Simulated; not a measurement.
Input for Ga(H)(Cl)2(NH3) (Cl2GaH4N), SMILES N.[Cl][GaH][Cl] (of its parts, which are bonded in the computed structure), neutral, multiplicity 1, PBE0-D3(BJ)/def2-SVP.

Input:
```yaml
crystal:
  periodic: [false, false, false]
  atoms:
    - {symbol: Ga, position_ang: [0.46516253, 0.02670355, 0.04004063]}
    - {symbol: H, position_ang: [1.99606738, -0.16704495, 0.00852651]}
    - {symbol: Cl, position_ang: [-0.53087181, -0.35507341, 1.84120775]}
    - {symbol: Cl, position_ang: [-0.36723065, 1.44890153, -1.25081789]}
    - {symbol: N, position_ang: [-0.08185680, -1.83733206, -1.07564607]}
    - {symbol: H, position_ang: [0.21753857, -2.68012104, -0.58751541]}
    - {symbol: H, position_ang: [0.30608108, -1.85243453, -2.01748983]}
    - {symbol: H, position_ang: [-1.09898569, -1.86196302, -1.15188562]}
basis:
  gaussian:
    orbitals: def2-SVP
hamiltonian:
  xc: pbe0
  dispersion: d3bj
relax: {f_tol: 0.002, max_steps: 200}
```

It prints:

```
[...]
the calculation of the forces begins
reference -78950.12676356 eV, -2901.3636442430 hartree; 38, 38 occupied and 64, 64 virtual orbitals, 1050 factors
relax step  19: F+E_penalty+E_count = -78950.30107832 eV  Δ(F+E_penalty+E_count) = -2.668e-3 eV  max|allowed force component| = 2.542e-1 eV/Å  Δτ_max = 0.0658 Å  (27 SCF iters, accepted)
these checks for a lower state are left out or cut short: starts, cluster_reference, orbital_swaps, neighbouring_geometries, increment
integrals: 0.05 GiB planned
1050 factors; integrals over basis functions are off by at most 3.6e-4 eV
mean field: 0.51 GiB planned
mean field -78950.13669289 eV, -2901.3640091391 hartree, gradient 9.8e-6 eV, S^2 0.000000; 0 other end points of the search recorded, 0 dependent functions left out
the calculation of the forces begins
reference -78950.13672054 eV, -2901.3640101552 hartree; 38, 38 occupied and 64, 64 virtual orbitals, 1050 factors
relax step  20: F+E_penalty+E_count = -78950.31099320 eV  Δ(F+E_penalty+E_count) = -9.915e-3 eV  max|allowed force component| = 1.833e-2 eV/Å  Δτ_max = 0.1350 Å  (26 SCF iters, accepted)
these checks for a lower state are left out or cut short: starts, cluster_reference, orbital_swaps, neighbouring_geometries, increment
integrals: 0.05 GiB planned
1050 factors; integrals over basis functions are off by at most 3.9e-4 eV
mean field: 0.51 GiB planned
mean field -78950.13904633 eV, -2901.3640956265 hartree, gradient 7.0e-6 eV, S^2 0.000000; 0 other end points of the search recorded, 0 dependent functions left out
the calculation of the forces begins
reference -78950.13907397 eV, -2901.3640966420 hartree; 38, 38 occupied and 64, 64 virtual orbitals, 1050 factors
relax step  21: F+E_penalty+E_count = -78950.31305664 eV  Δ(F+E_penalty+E_count) = -2.063e-3 eV  max|allowed force component| = 9.892e-2 eV/Å  Δτ_max = 0.0710 Å  (27 SCF iters, accepted)
these checks for a lower state are left out or cut short: starts, cluster_reference, orbital_swaps, neighbouring_geometries, increment
integrals: 0.05 GiB planned
1050 factors; integrals over basis functions are off by at most 4.5e-4 eV
mean field: 0.51 GiB planned
mean field -78950.13088916 eV, -2901.3637958557 hartree, gradient 8.9e-6 eV, S^2 0.000000; 0 other end points of the search recorded, 0 dependent functions left out
the calculation of the forces begins
reference -78950.13091692 eV, -2901.3637968759 hartree; 38, 38 occupied and 64, 64 virtual orbitals, 1050 factors
relax step  22: F+E_penalty+E_count = -78950.30533274 eV  Δ(F+E_penalty+E_count) = +7.724e-3 eV  max|allowed force component| = 3.990e-1 eV/Å  Δτ_max = 0.1269 Å  (27 SCF iters, rejected (line search))
these checks for a lower state are left out or cut short: starts, cluster_reference, orbital_swaps, neighbouring_geometries, increment
integrals: 0.05 GiB planned
1050 factors; integrals over basis functions are off by at most 4.0e-4 eV
mean field: 0.51 GiB planned
mean field evaluation 160: about -78950.1419 eV, gradient 1.0e-4 eV
mean field -78950.14185021 eV, -2901.3641986668 hartree, gradient 6.7e-6 eV, S^2 0.000000; 0 other end points of the search recorded, 0 dependent functions left out
the calculation of the forces begins
reference -78950.14187785 eV, -2901.3641996826 hartree; 38, 38 occupied and 64, 64 virtual orbitals, 1050 factors
relax step  23: F+E_penalty+E_count = -78950.31599295 eV  Δ(F+E_penalty+E_count) = -2.936e-3 eV  max|allowed force component| = 1.580e-2 eV/Å  Δτ_max = 0.0634 Å  (28 SCF iters, accepted)
these checks for a lower state are left out or cut short: starts, cluster_reference, orbital_swaps, neighbouring_geometries, increment
integrals: 0.05 GiB planned
1050 factors; integrals over basis functions are off by at most 4.6e-4 eV
mean field: 0.51 GiB planned
mean field -78950.14170684 eV, -2901.3641933981 hartree, gradient 7.5e-6 eV, S^2 0.000000; 0 other end points of the search recorded, 0 dependent functions left out
the calculation of the forces begins
reference -78950.14173452 eV, -2901.3641944156 hartree; 38, 38 occupied and 64, 64 virtual orbitals, 1050 factors
relax step  24: F+E_penalty+E_count = -78950.31570095 eV  Δ(F+E_penalty+E_count) = +2.920e-4 eV  max|allowed force component| = 1.962e-1 eV/Å  Δτ_max = 0.0976 Å  (27 SCF iters, rejected (line search))
these checks for a lower state are left out or cut short: starts, cluster_reference, orbital_swaps, neighbouring_geometries, increment
integrals: 0.05 GiB planned
1050 factors; integrals over basis functions are off by at most 4.2e-4 eV
mean field: 0.51 GiB planned
mean field -78950.14286670 eV, -2901.3642360222 hartree, gradient 6.8e-6 eV, S^2 0.000000; 0 other end points of the search recorded, 0 dependent functions left out
the calculation of the forces begins
reference -78950.14289436 eV, -2901.3642370389 hartree; 38, 38 occupied and 64, 64 virtual orbitals, 1050 factors
relax step  25: F+E_penalty+E_count = -78950.31703530 eV  Δ(F+E_penalty+E_count) = -1.042e-3 eV  max|allowed force component| = 2.904e-2 eV/Å  Δτ_max = 0.0488 Å  (28 SCF iters, accepted)
these checks for a lower state are left out or cut short: starts, cluster_reference, orbital_swaps, neighbouring_geometries, increment
integrals: 0.05 GiB planned
1050 factors; integrals over basis functions are off by at most 4.4e-4 eV
mean field: 0.51 GiB planned
mean field -78950.14346681 eV, -2901.3642580761 hartree, gradient 6.8e-6 eV, S^2 0.000000; 0 other end points of the search recorded, 0 dependent functions left out
the calculation of the forces begins
reference -78950.14349449 eV, -2901.3642590930 hartree; 38, 38 occupied and 64, 64 virtual orbitals, 1050 factors
relax step  26: F+E_penalty+E_count = -78950.31747497 eV  Δ(F+E_penalty+E_count) = -4.397e-4 eV  max|allowed force component| = 6.222e-2 eV/Å  Δτ_max = 0.0488 Å  (28 SCF iters, accepted)
these checks for a lower state are left out or cut short: starts, cluster_reference, orbital_swaps, neighbouring_geometries, increment
integrals: 0.05 GiB planned
1050 factors; integrals over basis functions are off by at most 4.5e-4 eV
mean field: 0.51 GiB planned
mean field -78950.14364585 eV, -2901.3642646557 hartree, gradient 6.6e-6 eV, S^2 0.000000; 0 other end points of the search recorded, 0 dependent functions left out
the calculation of the forces begins
reference -78950.14367354 eV, -2901.3642656732 hartree; 38, 38 occupied and 64, 64 virtual orbitals, 1050 factors
relax step  27: F+E_penalty+E_count = -78950.31780670 eV  Δ(F+E_penalty+E_count) = -3.317e-4 eV  max|allowed force component| = 3.583e-2 eV/Å  Δτ_max = 0.0141 Å  (28 SCF iters, accepted)
these checks for a lower state are left out or cut short: starts, cluster_reference, orbital_swaps, neighbouring_geometries, increment
integrals: 0.05 GiB planned
1050 factors; integrals over basis functions are off by at most 4.5e-4 eV
mean field: 0.51 GiB planned
mean field evaluation 192: about -78950.1434 eV, gradient 3.8e-1 eV
mean field -78950.14381522 eV, -2901.3642708798 hartree, gradient 2.6e-5 eV, S^2 0.000000; 0 other end points of the search recorded, 0 dependent functions left out
the calculation of the forces begins
reference -78950.14384290 eV, -2901.3642718972 hartree; 38, 38 occupied and 64, 64 virtual orbitals, 1050 factors
relax step  28: F+E_penalty+E_count = -78950.31792687 eV  Δ(F+E_penalty+E_count) = -1.202e-4 eV  max|allowed force component| = 9.663e-3 eV/Å  Δτ_max = 0.0078 Å  (21 SCF iters, accepted)
these checks for a lower state are left out or cut short: starts, cluster_reference, orbital_swaps, neighbouring_geometries, increment
integrals: 0.05 GiB planned
1050 factors; integrals over basis functions are off by at most 4.5e-4 eV
mean field: 0.51 GiB planned
mean field -78950.14382869 eV, -2901.3642713748 hartree, gradient 1.8e-5 eV, S^2 0.000000; 0 other end points of the search recorded, 0 dependent functions left out
the calculation of the forces begins
reference -78950.14385637 eV, -2901.3642723922 hartree; 38, 38 occupied and 64, 64 virtual orbitals, 1050 factors
relax step  29: F+E_penalty+E_count = -78950.31796592 eV  Δ(F+E_penalty+E_count) = -3.906e-5 eV  max|allowed force component| = 3.924e-3 eV/Å  Δτ_max = 0.0079 Å  (21 SCF iters, accepted)
these checks for a lower state are left out or cut short: starts, cluster_reference, orbital_swaps, neighbouring_geometries, increment
integrals: 0.05 GiB planned
1050 factors; integrals over basis functions are off by at most 4.6e-4 eV
mean field: 0.51 GiB planned
mean field -78950.14384637 eV, -2901.3642720247 hartree, gradient 1.2e-5 eV, S^2 0.000000; 0 other end points of the search recorded, 0 dependent functions left out
the calculation of the forces begins
reference -78950.14387406 eV, -2901.3642730422 hartree; 38, 38 occupied and 64, 64 virtual orbitals, 1050 factors
relax step  30: F+E_penalty+E_count = -78950.31798252 eV  Δ(F+E_penalty+E_count) = -1.660e-5 eV  max|allowed force component| = 7.260e-3 eV/Å  Δτ_max = 0.0112 Å  (21 SCF iters, accepted)
these checks for a lower state are left out or cut short: starts, cluster_reference, orbital_swaps, neighbouring_geometries, increment
integrals: 0.05 GiB planned
1050 factors; integrals over basis functions are off by at most 4.6e-4 eV
mean field: 0.51 GiB planned
mean field -78950.14383331 eV, -2901.3642715446 hartree, gradient 4.6e-5 eV, S^2 0.000000; 0 other end points of the search recorded, 0 dependent functions left out
the calculation of the forces begins
reference -78950.14386100 eV, -2901.3642725620 hartree; 38, 38 occupied and 64, 64 virtual orbitals, 1050 factors
relax step  31: F+E_penalty+E_count = -78950.31798388 eV  Δ(F+E_penalty+E_count) = -1.359e-6 eV  max|allowed force component| = 2.907e-3 eV/Å  Δτ_max = 0.0024 Å  (19 SCF iters, accepted)
these checks for a lower state are left out or cut short: starts, cluster_reference, orbital_swaps, neighbouring_geometries, increment
integrals: 0.05 GiB planned
1050 factors; integrals over basis functions are off by at most 4.6e-4 eV
mean field: 0.51 GiB planned
mean field -78950.14383974 eV, -2901.3642717808 hartree, gradient 1.5e-5 eV, S^2 0.000000; 0 other end points of the search recorded, 0 dependent functions left out
the calculation of the forces begins
reference -78950.14386742 eV, -2901.3642727983 hartree; 38, 38 occupied and 64, 64 virtual orbitals, 1050 factors
relax step  32: F+E_penalty+E_count = -78950.31798520 eV  Δ(F+E_penalty+E_count) = -1.322e-6 eV  max|allowed force component| = 1.140e-3 eV/Å  Δτ_max = 0.0009 Å  (19 SCF iters, accepted)
integrals: 0.05 GiB planned
1050 factors; integrals over basis functions are off by at most 4.6e-4 eV
mean field: 0.51 GiB planned
mean field evaluation 224: about -78950.1437 eV, gradient 2.6e-1 eV
mean field -78950.14383974 eV, -2901.3642717808 hartree, gradient 1.5e-5 eV, S^2 0.000000; 1 other end points of the search recorded, 0 dependent functions left out
the calculation of the forces begins
reference -78950.14386742 eV, -2901.3642727983 hartree; 38, 38 occupied and 64, 64 virtual orbitals, 1050 factors
Total energy: -78950.31801289 eV, -2901.3706725260 hartree
Atom 0 at     0.550323    -0.063692    -0.030000 Å, force    -0.000797     0.001056     0.000252 eV/Å
Atom 1 at     2.091465     0.072620    -0.204064 Å, force     0.000299    -0.000048     0.000185 eV/Å
Atom 2 at    -0.249705    -0.687240     1.907527 Å, force     0.000252     0.000220    -0.000206 eV/Å
Atom 3 at    -0.765606     1.327766    -1.086019 Å, force     0.000359    -0.000306     0.000426 eV/Å
Atom 4 at    -0.073126    -1.772462    -1.072707 Å, force     0.000052    -0.001140    -0.000135 eV/Å
Atom 5 at    -0.533372    -2.385215    -0.396452 Å, force    -0.000395    -0.000008     0.000817 eV/Å
Atom 6 at     0.654212    -2.301374    -1.554221 Å, force     0.000458    -0.000048    -0.000708 eV/Å
Atom 7 at    -0.768285    -1.468766    -1.757644 Å, force    -0.000229     0.000274    -0.000630 eV/Å
Dipole moment:     0.106203    -1.048920    -0.724215 e Å
```

The run converged.

Cost: about 2.8 core-minutes (a rough figure).
